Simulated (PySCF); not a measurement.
**Spinor energies of Pu⁹²⁺ (plutonium, charge +92)**

Start: 1s2. Calculated with PySCF 2.14 in an uncontracted even-tempered set (15 s from 43 bohr⁻², ratio 2.6; 13 p from 55 bohr⁻², ratio 2.6; 6 d from 57 bohr⁻², ratio 2.8; 3 f from 2400 bohr⁻², ratio 2.8): generalised Hartree-Fock with the X2C-1e Hamiltonian and a Gaussian nucleus; spin-orbit coupling (SO) screened by Boettger's factors.

```csv
spinor shell,electrons,"ε, screened SO (eV)",weight of nominal j (screened SO),"rms radius, screened SO (bohr)"
1s1/2,2,-136746.0,1.000,0.0147
```

```json
{"quantity": "E (hartree)", "screened SO": "-10130.87242"}
{"quantity": "M_J", "screened SO": "0"}
{"quantity": "⟨J²⟩", "screened SO": "0.000"}
{"quantity": "⟨L²⟩", "screened SO": "0.000"}
{"quantity": "⟨S²⟩", "screened SO": "0.000"}
```

Breit and QED terms are absent; they matter most for the inner s and p1/2 levels.

Densities and radii are taken from the X2C orbitals without a picture-change correction, which distorts them close to the nucleus.
